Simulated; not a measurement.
The cluster GaC₆⁺. Charge 1, multiplicity 1. Geometry r2SCAN-D4/def2-SVP; atoms count from 1.

```xyz
7

Ga    2.238   -1.731   -1.541
C     0.699    0.498    0.458
C    -1.124    0.871    0.772
C     0.658   -0.511   -0.450
C    -1.808    0.028    0.006
C     0.037    1.343    1.209
C    -0.700   -0.499   -0.455
```

The restricted singlet is unstable towards broken spin symmetry in Hartree–Fock (as tested in another run); at PBE0-D4/def2-TZVP this wasn't settled. The structure comes from a short search, and lower isomers may exist.

Question: Estimate the Mulliken populations from the PBE0/def2-TZVP orbitals of the program.

Answer: 
| atom | charge (e) |
| --- | --- |
| Ga1 | 0.69 |
| C2 | 0.15 |
| C3 | 0.13 |
| C4 | -0.16 |
| C5 | 0.01 |
| C6 | 0.01 |
| C7 | 0.15 |
Mulliken values depend strongly on the basis.

Question: And the Mayer bond orders between heavy atoms (over 0.3)?

Answer: Ga1–C4 0.35 (2.27 Å); C2–C4 1.52 (1.36 Å); C2–C6 1.73 (1.31 Å); C3–C5 1.59 (1.33 Å); C3–C6 1.59 (1.33 Å); C4–C7 1.52 (1.36 Å); C5–C7 1.73 (1.31 Å).
